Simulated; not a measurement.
C20H4CoF8N4⁻, that is Co octafluoroporphyrin with one electron more. Charge -1, multiplicity 3. Geometry PBE-D4/def2-SVP, that of the neutral doublet; atoms count from 1.

```csv
atom,x (Å),y (Å),z (Å)
F1,3.509,2.657,3.208
C2,2.337,2.154,2.830
C3,1.126,2.200,3.464
F4,0.801,2.761,4.627
C5,0.188,1.497,2.618
C6,-1.150,1.345,2.945
C7,-2.042,0.672,2.124
N8,-1.749,0.075,0.910
C9,-2.949,-0.461,0.475
C10,-3.156,-1.164,-0.701
C11,-2.135,-1.415,-1.604
N12,-0.814,-1.021,-1.479
C13,-0.187,-1.501,-2.616
C14,1.152,-1.353,-2.940
C15,2.043,-0.676,-2.122
N16,1.748,-0.072,-0.912
C17,2.947,0.467,-0.479
C18,3.153,1.174,0.696
C19,2.133,1.422,1.600
N20,0.813,1.024,1.477
C21,4.004,0.198,-1.427
F22,5.263,0.598,-1.268
C23,3.441,-0.513,-2.451
F24,4.004,-0.993,-3.557
C25,-1.125,-2.204,-3.462
F26,-0.798,-2.771,-4.621
C27,-2.338,-2.150,-2.832
F28,-3.511,-2.651,-3.212
C29,-4.005,-0.196,1.426
F30,-5.264,-0.594,1.266
C31,-3.440,0.509,2.453
F32,-4.001,0.983,3.563
H33,-1.517,1.772,3.886
H34,-4.163,-1.537,-0.924
H35,1.520,-1.786,-3.879
H36,4.161,1.548,0.918
Co37,0.000,0.002,-0.001
```

Single mean-field runs in def2-SVP are fitted with def2-universal-jkfit.

Estimate the Mulliken populations of the heavy atoms from the PBE0/def2-SVP orbitals of the program.


```tsv
atom	charge (e)	spin (α − β)	d electrons
F1	-0.21	0.00	–
C2	0.18	-0.06	–
C3	0.17	0.11	–
F4	-0.21	0.01	–
C5	0.09	-0.09	–
C6	-0.15	0.31	–
C7	0.09	-0.09	–
N8	-0.41	0.02	–
C9	0.06	0.13	–
C10	-0.09	-0.10	–
C11	0.06	0.13	–
N12	-0.41	0.02	–
C13	0.09	-0.09	–
C14	-0.15	0.31	–
C15	0.09	-0.09	–
N16	-0.41	0.02	–
C17	0.06	0.13	–
C18	-0.09	-0.10	–
C19	0.06	0.13	–
N20	-0.41	0.02	–
C21	0.18	-0.06	–
F22	-0.21	0.00	–
C23	0.17	0.11	–
F24	-0.21	0.01	–
C25	0.17	0.11	–
F26	-0.21	0.01	–
C27	0.18	-0.06	–
F28	-0.21	0.00	–
C29	0.18	-0.06	–
F30	-0.21	0.00	–
C31	0.17	0.11	–
F32	-0.21	0.01	–
Co37	0.76	1.13	7.40
```
Mulliken values depend strongly on the basis.

Where does the spin sit?

Summed by element: F 0.01, C 0.81, N 0.07, H -0.02, Co 1.13, of 2 unpaired in all. Largest on single atoms: Co37 1.13, C6 0.31, C14 0.31.

And the Mayer bond orders between heavy atoms (over 0.3)?

N8–Co37 0.57 (1.97 Å); N12–Co37 0.57 (1.97 Å); N16–Co37 0.57 (1.97 Å); N20–Co37 0.57 (1.97 Å); F1–C2 1.11 (1.33 Å); C2–C3 1.44 (1.37 Å); C2–C19 1.12 (1.45 Å); C3–F4 1.10 (1.33 Å); C3–C5 1.12 (1.45 Å); C5–C6 1.29 (1.39 Å); C5–N20 1.26 (1.38 Å); C6–C7 1.29 (1.39 Å); C7–N8 1.26 (1.38 Å); C7–C31 1.12 (1.45 Å); N8–C9 1.18 (1.38 Å); C9–C10 1.34 (1.39 Å); C9–C29 1.12 (1.45 Å); C10–C11 1.34 (1.39 Å); C11–N12 1.18 (1.38 Å); C11–C27 1.12 (1.45 Å); N12–C13 1.26 (1.38 Å); C13–C14 1.29 (1.39 Å); C13–C25 1.12 (1.45 Å); C14–C15 1.29 (1.39 Å); C15–N16 1.26 (1.38 Å); C15–C23 1.12 (1.45 Å); N16–C17 1.18 (1.38 Å); C17–C18 1.34 (1.39 Å); C17–C21 1.12 (1.45 Å); C18–C19 1.34 (1.39 Å); C19–N20 1.18 (1.38 Å); C21–F22 1.11 (1.33 Å); C21–C23 1.44 (1.37 Å); C23–F24 1.10 (1.33 Å); C25–F26 1.10 (1.33 Å); C25–C27 1.44 (1.37 Å); C27–F28 1.11 (1.33 Å); C29–F30 1.11 (1.33 Å); C29–C31 1.44 (1.37 Å); C31–F32 1.10 (1.33 Å).
